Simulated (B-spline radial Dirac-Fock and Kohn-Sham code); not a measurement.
Z = 84 (polonium), transition energy 2000 keV. Model: a Dirac-Hartree-Slater potential of the neutral atom with a Latter tail (no hole, which puts coefficients of high multipoles low close above an edge), finite nucleus with surface currents. Program: a B-spline atomic structure program. Subshells that would emit electrons below 1 keV are left out, and so is internal pair formation.

Question: A pure transition shows α(K) = 0.00320, L1/L2 = 4.69 and L1/L3 = 38.4. What is its multipolarity?
A. E2
B. E1
C. M2
D. M3
E. E3
F. M4
G. M1
H. E4

Answer: E. For comparison, α(K), L1/L2, L1/L3 are E1 0.000699, 18.7, 27.8; E2 0.00167, 8.23, 36.4; E4 0.00538, 3.24, 35.0; M1 0.00288, 12.2, 130; M2 0.00682, 9.90, 142; M3 0.0112, 7.76, 77.9; M4 0.0168, 6.27, 37.8.

Values without a named source are computed, but for edge energies of neutral atoms, which are taken from tables.
